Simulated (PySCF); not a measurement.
Input of a run (PBE0/def2-SV(P) geometry optimisation, gas phase (PySCF 2.14.0)), started from GFN2-xTB:
```
{"job": {"xc": "PBE0", "basis": "def2-SV(P)", "grid": 1, "kind": "geom"}, "charge": 0, "multiplicity": 1}
O     -3.473959    -0.221235     0.156064
C     -2.268407    -0.137595     0.078492
C     -1.413504    -1.244655    -0.352644
C     -0.077115    -1.134661    -0.385710
C      0.623427     0.075167    -0.008272
Si     2.519415     0.074395    -0.088616
C     -0.085493     1.152149     0.384063
C     -1.546556     1.173760     0.444058
O     -2.180433     2.158917     0.755270
H     -1.920683    -2.157464    -0.632329
H      0.527657    -1.974132    -0.701989
H      3.004317     1.370135     0.375180
H      2.899298    -0.179459    -1.479452
H      2.982375    -1.020322     0.766635
H      0.405246     2.072988     0.667339
```

Output (energies in Eh, forces in Eh/bohr):
```
step   0  E = -671.18990960  max force = 0.019491
step   1  E = -671.19257666  max force = 0.001857
step   2  E = -671.19270051  max force = 0.001473
step   3  E = -671.19278274  max force = 0.003266
step   4  E = -671.19288184  max force = 0.001840
step   5  E = -671.19292508  max force = 0.001348
step   6  E = -671.19296342  max force = 0.000514
step   7  E = -671.19297354  max force = 0.000230
optimisation converged
```

Summarise the run.

The energy falls by 8.0 kJ/mol over 8 energy and gradient evaluations, the largest force component goes from 0.0195 to 2.3e-04 Eh/bohr, and the atoms move by 0.051 Å rms after alignment. Among the bonds, Si6–H12, Si6–H13 and Si6–H14 change most and about equally (+0.034 to +0.035 Å). Bonds longer at the end by more than 0.005 Å: 12 of 15; shorter: 1. Among the angles that change most is C5–Si6–H14, from 106.9° to 109.4°. The energy never rose by more than 1e-6 Eh on the way. The first step brought 87 % of the lowering.

What are the final bond lengths?

O1=C2 1.208 Å, C2–C3 1.471 Å, C3=C4 1.349 Å, C4–C5 1.471 Å, C5–Si6 1.888 Å, C5=C7 1.356 Å, C7–C8 1.476 Å, C8=O9 1.208 Å, C2–C8 1.550 Å, C3–H10 1.094 Å, C4–H11 1.097 Å, Si6–H12 1.494 Å, Si6–H13 1.498 Å, Si6–H14 1.498 Å, C7–H15 1.095 Å. Numbering counts from 1 in the input's order; the species is `O=C1C=CC([SiH3])=CC1=O`.

The run used 142 basis functions and 63 SCF cycles in all. Hardware: one thread of an Arm Neoverse V2, shared host with 192 logical CPUs at a one-minute load of 64. Cost: 57 s wall, 0.61 GiB resident at most.

Whether it is a minimum is left open (no frequencies).
